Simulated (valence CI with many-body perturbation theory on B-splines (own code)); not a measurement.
Values are calculated unless marked as measured or tabulated.
# Sensitivity of CI+MBPT for Db100+

Level of theory: configuration interaction combined with many-body perturbation theory (CI+MBPT): three valence electrons over a frozen Dirac-Fock core [He], a basis of 6 s, 6 p, 5 d, 3 f, 1 g functions for each j, with the one-electron correlation potential Σ1 (screened to all orders), the two-electron term Σ2, the three-electron term Σ3, Breit, model QED; selected single and double excitations, second order for the rest, scaled by the run's own slope (own B-spline code, finite nucleus).

The last digits are not significant, and no measured levels were compared; by estimate large intervals hold to a few tenths of a per cent, small ones and those within an open d or f shell to about a per cent.

The reference run has the lowest level (2s^2 2p1/2) J=1/2 and an ionisation energy of 44513.9 eV. Its largest variational space holds 3104 state functions.

Levels are named by their leading jj configuration (3d3/2^4 stands for four electrons in 3d with j = 3/2), which in mixed levels can hold well under half, so a name can repeat and another be missing. Letters in brackets count levels of one name in rising energy.

Changed runs:
A. core polarisation of operators on → off; scale of Σ1 1 → 0.9
B. QED terms on → off
C. shift of the energy in Σ1 (hartree) 0 → -88.408
D. logarithmic knot step 0.27 → 1.1 (bad on purpose)

Excitation energies of the reference run in × 10³ cm⁻¹, and shifts in cm⁻¹:

```csv
Level,Reference,A,B,C,D
(2s 2p1/2^2) J=1/2,4059.1,+626,+522329,+41,-6270
(2s^2 2p3/2) J=3/2,64716,-606,+14075,-56,+2728
(2s 2p1/2 2p3/2) J=3/2 [a],67495,+12,+529242,-16,-3532
(2s 2p1/2 2p3/2) J=5/2,67812,+14,+528768,-16,-3439
(2s 2p1/2 2p3/2) J=3/2 [b],68894,+13,+529897,-16,-3449
(2s 2p1/2 2p3/2) J=1/2,68927,+13,+529887,-16,-3432
(2p1/2^2 2p3/2) J=3/2,72991,+626,+1043624,+24,-9865
(2s 2p3/2^2) J=5/2,132414,-607,+536088,-74,-637
(2s 2p3/2^2) J=1/2,133904,-608,+537113,-74,-604
(2s 2p3/2^2) J=3/2,133918,-608,+537332,-74,-606
(2p1/2 2p3/2^2) J=3/2,136976,+25,+1062344,-33,-7243
(2p1/2 2p3/2^2) J=5/2,137095,+26,+1062189,-32,-7220
Ionisation energy (eV),44513.9,-0.1,+16.2,-0.01,+0.26
```

Cost: 5 timed runs behind this took 4.9 to 5.9 s of wall time each (median 5.4 s), on one thread of Intel Xeon Platinum 8488C (Sapphire Rapids). The hosts were shared, so the times are rough.
